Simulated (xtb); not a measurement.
xtb was given this input:
```
$ xtb mol.xyz --gfn 2 --uhf 1 --json

# file mol.xyz
1

I      0.00000000     0.00000000     0.00000000
```

**Question.** What does this run give for the total energy?

**Answer.** 
```
Item                Value
-------------  ----------
total energy   -3.7796 Eh
```
